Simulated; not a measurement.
Species: Og. Configuration: [Rn] 5f14 6d10 7s2 7p6 (a chosen configuration; the ground configuration is not known). Calculated with a radial shooting solver on a logarithmic mesh with Libxc functionals: scalar-relativistic Kohn-Sham, PBEsol, spin-polarised, spherical densities, finite nucleus; Fermi nuclear charge, rms radius 6.14 fm (estimated from 0.836 A^(1/3) + 0.57 fm).

X-ray form factor f0, the Fourier transform of the density (f0(0) = 118):

sin(theta)/lambda (1/angstrom),f0 (electrons)
0.05,116.281
0.1,111.874
0.15,106.256
0.2,100.511
0.25,95.074
0.3,90.016
0.4,80.916
0.5,73.038
0.6,66.292
0.8,55.599
1,47.598
1.25,40.174
1.5,34.741
2,26.960

Cost: the calculation behind this took 0.5 s on one thread of Arm Neoverse N1. The host was shared with other jobs.
